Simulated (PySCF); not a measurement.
PySCF job for C3H7ClSi, SMILES C=C(Cl)[SiH2]C, PBE/def2-TZVP. Geometry: B3LYP-D3(BJ)/def2-SVP. The values are those of a single conformer.

```python
import numpy as np
from pyscf import gto, scf, dft, lo
from pyscf.data import radii
from pyscf.prop.polarizability import rks as pol

mol = gto.M(
    atom='''
    C    -1.87896438   -0.89731621   -0.37230532
    C    -0.79775629   -0.19052917   -0.02929128
    Cl   -0.56668092    0.29813365    1.65679230
    Si    0.59442878    0.36878317   -1.17455670
    C     2.23768766   -0.29121828   -0.54605668
    H    -2.01866552   -1.19929863   -1.41424356
    H    -2.64351695   -1.19048136    0.35309636
    H     0.27597220   -0.14636271   -2.53901852
    H     0.61095868    1.85980262   -1.20381835
    H     2.24864281   -1.39231127   -0.56581269
    H     2.39689149    0.03528891    0.49334915
    H     3.07548805    0.07650775   -1.15930797
    ''',
    basis='def2-TZVP',
    charge=0,
    spin=0,
    max_memory=1600,
    verbose=4,
)
mf = dft.RKS(mol, xc='pbe').density_fit(auxbasis='def2-universal-jkfit')
mf.grids.level = 3
mf.conv_tol = 1e-10
mf.max_cycle = 100
mf.kernel()
mf.analyze()

# [left out here: the lines that compute and print the populations, bond orders and multipoles]
```

It prints:

```
PySCF version 2.14.0

[INPUT] verbose = 4
[INPUT] num. atoms = 12
[INPUT] num. electrons = 56
[INPUT] charge = 0
[INPUT] spin (= nelec alpha-beta = 2S) = 0
[INPUT] symmetry False subgroup None
[INPUT] Mole.unit = angstrom
[INPUT] Symbol           X                Y                Z      unit          X                Y                Z       unit  Magmom
[INPUT]  1 C     -1.878964380000  -0.897316210000  -0.372305320000 AA   -3.550728076013  -1.695681884033  -0.703555089519 Bohr   0.0
[INPUT]  2 C     -0.797756290000  -0.190529170000  -0.029291280000 AA   -1.507540902249  -0.360047950041  -0.055352497038 Bohr   0.0
[INPUT]  3 Cl    -0.566680920000   0.298133650000   1.656792300000 AA   -1.070871738817   0.563390947017   3.130883692288 Bohr   0.0
[INPUT]  4 Si     0.594428780000   0.368783170000  -1.174556700000 AA    1.123307594759   0.696899190649  -2.219590480773 Bohr   0.0
[INPUT]  5 C      2.237687660000  -0.291218280000  -0.546056680000 AA    4.228616829719  -0.550322791667  -1.031897573689 Bohr   0.0
[INPUT]  6 H     -2.018665520000  -1.199298630000  -1.414243560000 AA   -3.814724969903  -2.266345952266  -2.672533001830 Bohr   0.0
[INPUT]  7 H     -2.643516950000  -1.190481360000   0.353096360000 AA   -4.995523041146  -2.249683726800   0.667255415981 Bohr   0.0
[INPUT]  8 H      0.275972200000  -0.146362710000  -2.539018520000 AA    0.521511875994  -0.276585436749  -4.798049627999 Bohr   0.0
[INPUT]  9 H      0.610958680000   1.859802620000  -1.203818350000 AA    1.154544578626   3.514517597549  -2.274886985226 Bohr   0.0
[INPUT] 10 H      2.248642810000  -1.392311270000  -0.565812690000 AA    4.249319062872  -2.631086980445  -1.069231021903 Bohr   0.0
[INPUT] 11 H      2.396891490000   0.035288910000   0.493349150000 AA    4.529468466401   0.066686375134   0.932294777287 Bohr   0.0
[INPUT] 12 H      3.075488050000   0.076507750000  -1.159307970000 AA    5.811830113873   0.144578693907  -2.190774557325 Bohr   0.0

nuclear repulsion = 268.230341983905
number of shells = 87
number of NR pGTOs = 320
number of NR cGTOs = 209
basis = def2-TZVP
ecp = {}


[settings echo left out]
init E= -867.849732773393
  HOMO = -0.294106912248213  LUMO = -0.111529906989745  gap/eV = 4.96817
cycle= 1 E= -867.69906072971  delta_E= 0.151  |g|= 0.537  |ddm|= 2.58
  HOMO = -0.177684005319172  LUMO = -0.010296250017459  gap/eV = 4.55485
cycle= 2 E= -867.602146794453  delta_E= 0.0969  |g|= 0.783  |ddm|= 1.01
  HOMO = -0.23193178832371  LUMO = -0.0611882845690168  gap/eV = 4.64617
cycle= 3 E= -867.76655009578  delta_E= -0.164  |g|= 0.125  |ddm|= 0.649
  HOMO = -0.237110674680455  LUMO = -0.0615166484226748  gap/eV = 4.77816
cycle= 4 E= -867.769441705552  delta_E= -0.00289  |g|= 0.0868  |ddm|= 0.174
  HOMO = -0.23635607650386  LUMO = -0.0613240423976222  gap/eV = 4.76286
cycle= 5 E= -867.771391255483  delta_E= -0.00195  |g|= 0.0256  |ddm|= 0.0716
  HOMO = -0.235498310647998  LUMO = -0.0614695357649175  gap/eV = 4.73556
cycle= 6 E= -867.771544872445  delta_E= -0.000154  |g|= 0.00568  |ddm|= 0.0215
  HOMO = -0.235263756699602  LUMO = -0.0609549424434945  gap/eV = 4.74318
cycle= 7 E= -867.771551541272  delta_E= -6.67e-06  |g|= 0.00269  |ddm|= 0.00639
  HOMO = -0.235443493945041  LUMO = -0.0611889948027518  gap/eV = 4.74171
cycle= 8 E= -867.771553486008  delta_E= -1.94e-06  |g|= 0.000497  |ddm|= 0.00211
  HOMO = -0.235389920650864  LUMO = -0.061150782301354  gap/eV = 4.74129
cycle= 9 E= -867.771553561058  delta_E= -7.5e-08  |g|= 0.000119  |ddm|= 0.00061
  HOMO = -0.235393335030476  LUMO = -0.0611526033312195  gap/eV = 4.74133
cycle= 10 E= -867.771553564528  delta_E= -3.47e-09  |g|= 2.98e-05  |ddm|= 0.000129
  HOMO = -0.235393698363115  LUMO = -0.0611528486475521  gap/eV = 4.74134
cycle= 11 E= -867.771553564755  delta_E= -2.27e-10  |g|= 7.1e-06  |ddm|= 3.46e-05
  HOMO = -0.235393948531215  LUMO = -0.0611527623302379  gap/eV = 4.74134
cycle= 12 E= -867.771553564767  delta_E= -1.25e-11  |g|= 3.1e-06  |ddm|= 9.35e-06
  HOMO = -0.235393984314186  LUMO = -0.0611530618536307  gap/eV = 4.74134
Extra cycle  E= -867.771553564763  delta_E= 4.32e-12  |g|= 5.44e-06  |ddm|= 7.7e-06
converged SCF energy = -867.771553564763
**** SCF Summaries ****
Total Energy =                        -867.771553564763167
Nuclear Repulsion Energy =             268.230341983904850
One-electron Energy =                -1728.663237326744593
Two-electron Energy =                  592.661341778076576
Two-electron Coulomb Energy =          660.171309659597341
DFT Exchange-Correlation Energy =      -67.509967881520751
HOMO-LUMO gap [eV] =                     4.741337001555056
**** MO energy ****
MO #1   energy= -100.662538708643  occ= 2
MO #2   energy= -65.4003092809047  occ= 2
MO #3   energy= -9.94059284290842  occ= 2
MO #4   energy= -9.89907376312687  occ= 2
MO #5   energy= -9.87707994153814  occ= 2
MO #6   energy= -9.17600145972345  occ= 2
MO #7   energy= -6.99935254841273  occ= 2
MO #8   energy= -6.98946045020746  occ= 2
MO #9   energy= -6.98883408501194  occ= 2
[...]
pop of  1 C 4pz           0.00099
pop of  1 C 3dxy          0.00185
pop of  1 C 3dyz          0.00166
pop of  1 C 3dz^2         0.00196
pop of  1 C 3dxz          0.00187
pop of  1 C 3dx2-y2       0.00123
pop of  1 C 4dxy          0.00029
pop of  1 C 4dyz          0.00014
pop of  1 C 4dz^2         0.00022
pop of  1 C 4dxz          0.00025
pop of  1 C 4dx2-y2       0.00024
pop of  1 C 4f-3          0.00074
pop of  1 C 4f-2          0.00046
pop of  1 C 4f-1          0.00052
pop of  1 C 4f+0          0.00067
pop of  1 C 4f+1          0.00032
pop of  1 C 4f+2          0.00026
pop of  1 C 4f+3          0.00029
pop of  2 Cl 1s           1.99999
pop of  2 Cl 2s           1.99963
pop of  2 Cl 3s           1.87574
pop of  2 Cl 4s           0.00253
pop of  2 Cl 5s           0.00021
pop of  2 Cl 2px          1.99990
pop of  2 Cl 2py          1.99989
pop of  2 Cl 2pz          1.99986
pop of  2 Cl 3px          1.94630
pop of  2 Cl 3py          1.88369
pop of  2 Cl 3pz          1.33395
pop of  2 Cl 4px          0.00261
pop of  2 Cl 4py          0.00186
pop of  2 Cl 4pz          0.00377
pop of  2 Cl 5px          0.00013
pop of  2 Cl 5py          0.00014
pop of  2 Cl 5pz          0.00031
pop of  2 Cl 6px          0.00018
pop of  2 Cl 6py          0.00010
pop of  2 Cl 6pz          0.00005
pop of  2 Cl 3dxy         0.00030
pop of  2 Cl 3dyz         0.00461
pop of  2 Cl 3dz^2        0.00711
pop of  2 Cl 3dxz         0.00319
pop of  2 Cl 3dx2-y2      0.00077
pop of  2 Cl 4dxy         0.00004
pop of  2 Cl 4dyz         0.00010
pop of  2 Cl 4dz^2        0.00008
pop of  2 Cl 4dxz         0.00023
pop of  2 Cl 4dx2-y2      0.00001
pop of  2 Cl 4f-3         0.00000
pop of  2 Cl 4f-2         0.00005
pop of  2 Cl 4f-1         0.00029
pop of  2 Cl 4f+0         0.00034
pop of  2 Cl 4f+1         0.00019
pop of  2 Cl 4f+2         0.00005
pop of  2 Cl 4f+3         0.00000
pop of  3 Si 1s           1.99998
pop of  3 Si 2s           1.99956
pop of  3 Si 3s           1.05641
pop of  3 Si 4s           0.00324
pop of  3 Si 5s           0.00028
pop of  3 Si 2px          1.99979
pop of  3 Si 2py          1.99978
pop of  3 Si 2pz          1.99978
pop of  3 Si 3px          0.68801
pop of  3 Si 3py          0.83102
pop of  3 Si 3pz          0.76601
pop of  3 Si 4px          0.00629
pop of  3 Si 4py          0.00741
pop of  3 Si 4pz          0.00761
pop of  3 Si 5px          0.00118
pop of  3 Si 5py          0.00054
pop of  3 Si 5pz          0.00086
pop of  3 Si 6px          0.00014
pop of  3 Si 6py          0.00008
pop of  3 Si 6pz          0.00010
pop of  3 Si 3dxy         0.00359
pop of  3 Si 3dyz         0.00367
pop of  3 Si 3dz^2        0.00515
pop of  3 Si 3dxz         0.00514
pop of  3 Si 3dx2-y2      0.00772
pop of  3 Si 4dxy         0.00080
pop of  3 Si 4dyz         0.00059
pop of  3 Si 4dz^2        0.00261
pop of  3 Si 4dxz         0.00148
pop of  3 Si 4dx2-y2      0.00239
pop of  3 Si 4f-3         0.00068
pop of  3 Si 4f-2         0.00011
pop of  3 Si 4f-1         0.00058
pop of  3 Si 4f+0         0.00044
pop of  3 Si 4f+1         0.00031
pop of  3 Si 4f+2         0.00029
pop of  3 Si 4f+3         0.00013
pop of  4 C 1s            1.99985
pop of  4 C 2s            1.08268
pop of  4 C 3s            0.00163
pop of  4 C 4s            0.00245
pop of  4 C 5s            0.00018
pop of  4 C 2px           1.19059
pop of  4 C 2py           1.14863
pop of  4 C 2pz           1.15195
pop of  4 C 3px           0.00160
pop of  4 C 3py           0.00140
pop of  4 C 3pz           0.00132
pop of  4 C 4px           0.00023
pop of  4 C 4py           0.00027
pop of  4 C 4pz           0.00033
pop of  4 C 3dxy          0.00054
pop of  4 C 3dyz          0.00068
pop of  4 C 3dz^2         0.00071
pop of  4 C 3dxz          0.00063
pop of  4 C 3dx2-y2       0.00066
pop of  4 C 4dxy          0.00022
pop of  4 C 4dyz          0.00005
pop of  4 C 4dz^2         0.00026
pop of  4 C 4dxz          0.00028
pop of  4 C 4dx2-y2       0.00032
pop of  4 C 4f-3          0.00077
pop of  4 C 4f-2          0.00003
pop of  4 C 4f-1          0.00044
pop of  4 C 4f+0          0.00055
pop of  4 C 4f+1          0.00016
pop of  4 C 4f+2          0.00024
pop of  4 C 4f+3          0.00003
pop of  5 H 1s            0.85399
pop of  5 H 2s            0.00468
pop of  5 H 3s            0.00275
pop of  5 H 2px           0.00012
pop of  5 H 2py           0.00028
pop of  5 H 2pz           0.00067
pop of  6 H 1s            0.85513
pop of  6 H 2s            0.00549
pop of  6 H 3s            0.00292
pop of  6 H 2px           0.00039
pop of  6 H 2py           0.00021
pop of  6 H 2pz           0.00036
pop of  7 H 1s            1.08564
pop of  7 H 2s            0.00275
pop of  7 H 3s            0.00063
pop of  7 H 2px           0.00018
pop of  7 H 2py           0.00041
pop of  7 H 2pz           0.00266
pop of  8 H 1s            1.07896
pop of  8 H 2s            0.00329
pop of  8 H 3s            0.00064
pop of  8 H 2px           0.00007
pop of  8 H 2py           0.00327
pop of  8 H 2pz           0.00004
pop of  9 H 1s            0.85801
pop of  9 H 2s            0.00377
pop of  9 H 3s            0.00239
pop of  9 H 2px           0.00010
pop of  9 H 2py           0.00051
pop of  9 H 2pz           0.00004
pop of  10 H 1s           0.85254
pop of  10 H 2s           0.00395
pop of  10 H 3s           0.00251
pop of  10 H 2px          0.00013
pop of  10 H 2py          0.00008
pop of  10 H 2pz          0.00048
pop of  11 H 1s           0.85705
pop of  11 H 2s           0.00365
pop of  11 H 3s           0.00234
pop of  11 H 2px          0.00040
pop of  11 H 2py          0.00009
pop of  11 H 2pz          0.00019
 [note: PySCF takes these on meta-Lowdin orbitals]
 ** Mulliken atomic charges  **
charge of    0C =     -0.25442
charge of    1C =     -0.19015
charge of    2Cl =     -0.06822
charge of    3Si =      0.59622
charge of    4C =     -0.58966
charge of    5H =      0.13751
charge of    6H =      0.13551
charge of    7H =     -0.09227
charge of    8H =     -0.08628
charge of    9H =      0.13517
charge of   10H =      0.14031
charge of   11H =      0.13627
Dipole moment(X, Y, Z, Debye):  0.29918, -0.76483, -0.93668
Mulliken charges [-0.2914  0.0459 -0.12    0.198  -0.4683  0.1352  0.1323 -0.0339 -0.0184
  0.138   0.1441  0.1385] spin [0. 0. 0. 0. 0. 0. 0. 0. 0. 0. 0. 0.]
lowdin charges [-0.225  -0.5544  0.3555  0.2611 -0.4622  0.1358  0.127  -0.0203 -0.0196
  0.134   0.1349  0.1333] spin [0. 0. 0. 0. 0. 0. 0. 0. 0. 0. 0. 0.]
meta_lowdin charges [-0.2544 -0.1901 -0.0682  0.5962 -0.5897  0.1375  0.1355 -0.0923 -0.0863
  0.1352  0.1403  0.1363] spin [0. 0. 0. 0. 0. 0. 0. 0. 0. 0. 0. 0.]
IAO charges [-0.3115 -0.2614 -0.0447  0.7484 -0.7252  0.1661  0.1648 -0.1202 -0.1131
  0.1636  0.1687  0.1646] spin [0. 0. 0. 0. 0. 0. 0. 0. 0. 0. 0. 0.]
bond order C1-C2: Mayer 1.855, Wiberg (Lowdin) 2.166
bond order C1-Cl3: Mayer 0.094, Wiberg (Lowdin) 0.247
bond order C2-Cl3: Mayer 1.006, Wiberg (Lowdin) 1.616
bond order C1-Si4: Mayer 0.082, Wiberg (Lowdin) 0.244
bond order C2-Si4: Mayer 0.943, Wiberg (Lowdin) 1.079
bond order Cl3-Si4: Mayer 0.076, Wiberg (Lowdin) 0.171
bond order Si4-C5: Mayer 1.019, Wiberg (Lowdin) 1.244
bond order C1-H6: Mayer 0.937, Wiberg (Lowdin) 0.871
bond order C2-H6: Mayer 0.001, Wiberg (Lowdin) 0.123
bond order C1-H7: Mayer 0.935, Wiberg (Lowdin) 0.883
bond order C2-H7: Mayer 0.012, Wiberg (Lowdin) 0.121
bond order Si4-H8: Mayer 0.936, Wiberg (Lowdin) 0.904
bond order Si4-H9: Mayer 0.940, Wiberg (Lowdin) 0.908
bond order C5-H10: Mayer 0.944, Wiberg (Lowdin) 0.900
bond order C5-H11: Mayer 0.940, Wiberg (Lowdin) 0.896
bond order C5-H12: Mayer 0.944, Wiberg (Lowdin) 0.900
dipole / D [ 0.2992 -0.7648 -0.9367] traceless quadrupole (Buckingham) / D A [[ 3.9988  2.5548  0.239 ]
 [ 2.5548 -1.907   0.901 ]
 [ 0.239   0.901  -2.0918]]
ESP charges [-0.3875 -0.0641 -0.0762  0.4785 -0.6081  0.1785  0.1937 -0.1037 -0.1084
  0.1722  0.1584  0.1667]
Isotropic polarizability 77.8169944573
Polarizability anisotropy 19.5594378505
 [note: both in bohr^3. PySCF takes this anisotropy from the diagonal elements only; the tensor is not diagonal in these axes (xy 9.87, yz 4.28), so the true, rotation-invariant anisotropy is larger]
```

The calculation finished and met its thresholds.
